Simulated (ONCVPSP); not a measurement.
californium: ONCV pseudisation with PBE, non-relativistic reference atom.

* Element: californium
* Generator: ONCVPSP 4.0.1
* Type: optimised norm-conserving Vanderbilt (ONCV)
* Functional: PBE
* Relativity: non-relativistic
* Frozen core: [Xe] 4f14 5d10 5f9
* Valence charge: 11
* Reference configuration: 6s2 6p6 6d1 7s1.5 7p0.5
* Partial waves: 6s+7s: rc 2.50 bohr, ncon 3, nbas 6, qcut 4.1 1/bohr, 2 projectors; 6p+7p: rc 3.15 bohr, ncon 5, nbas 9, qcut 4.1 1/bohr, 2 projectors; 6d: rc 2.50 bohr, ncon 4, nbas 9, qcut 6.1 1/bohr, local
* Local potential: the d channel
* Core correction: Teter function, fcfact 3, rcfact 1.15

All-electron outer shells of the reference configuration (PBE, non-relativistic, ld1.x):

```json
{"shell": "5d", "level (eV)": "-137.46", "outermost node (bohr)": "0.39", "outermost maximum (bohr)": "0.71"}
{"shell": "6s", "level (eV)": "-41.66", "outermost node (bohr)": "0.80", "outermost maximum (bohr)": "1.39"}
{"shell": "6p", "level (eV)": "-25.63", "outermost node (bohr)": "0.84", "outermost maximum (bohr)": "1.51"}
{"shell": "5f", "level (eV)": "-17.71", "outermost node (bohr)": "0.38", "outermost maximum (bohr)": "0.83"}
{"shell": "6d", "level (eV)": "-3.99", "outermost node (bohr)": "0.94", "outermost maximum (bohr)": "2.04"}
{"shell": "7s", "level (eV)": "-3.91", "outermost node (bohr)": "1.84", "outermost maximum (bohr)": "3.82"}
{"shell": "7p", "level (eV)": "-1.68", "outermost node (bohr)": "2.11", "outermost maximum (bohr)": "4.78"}
```

What the tests gave:

* Cutoffs needed: 6.3 Ha and 10 Ha (the cutoffs (Ha) at which the residual kinetic energy of the hardest occupied pseudo-wave falls to 1 and 0.1 mHa per electron)
* Ghost test: no bound ghost flagged; no localised positive-energy state flagged
* Largest excitation error: -125 meV (all-electron minus pseudo) for 6s2 6p5 6d1 7s2 7p0, out of 4 test configurations
* rms error of d²Exc/dni dnj: 4.04 mHa without and 1.71 mHa with the model core

Generation and tests took about 4.2 s on one core of a shared server CPU.
